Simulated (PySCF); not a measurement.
Gas-phase reaction: C2HF5 + 2 CHF = 2 CHF2 + C2HF3

Computed with PySCF (xtb for GFN2) and rigid-rotor harmonic-oscillator thermochemistry at 1 bar. † marks an energy on the PBE0/def2-TZVP geometry and frequencies; other levels use their own. MP2 and CCSD(T) freeze the core. Open shells (unrestricted): CHF2 (multiplicity 2); the rest are closed-shell singlets. GFN2 has no spin-polarisation term. B3LYP is the form with VWN-RPA correlation. CHF, CHF2: computed as isolated molecules; such fragments, hydroxides, amides, oligomers or adducts are transient or little studied in the gas. MP2 isn't extrapolated to the basis-set limit. CCSD(T) isn't extrapolated to the basis-set limit.

| level | ΔH°(298 K), kJ |
|---|---|
| B3LYP/def2-TZVP† | ___ |
| CCSD(T)/def2-SVP† | -159 |
| GFN2-xTB | ___ |
| MP2/def2-SVP† | ___ |
| PBE/def2-SVP | -234 |
| PBE/def2-TZVP† | -237 |
| PBE0/def2-QZVP† | -236 |
| r2SCAN/def2-TZVP† | -244 |
| ωB97X-V/def2-TZVP† | ___ |

Task: Fill in the missing entries.

Result: 
- B3LYP/def2-TZVP†, ΔH°(298 K), kJ: -212
- GFN2-xTB, ΔH°(298 K), kJ: -240
- MP2/def2-SVP†, ΔH°(298 K), kJ: -193
- ωB97X-V/def2-TZVP†, ΔH°(298 K), kJ: -174
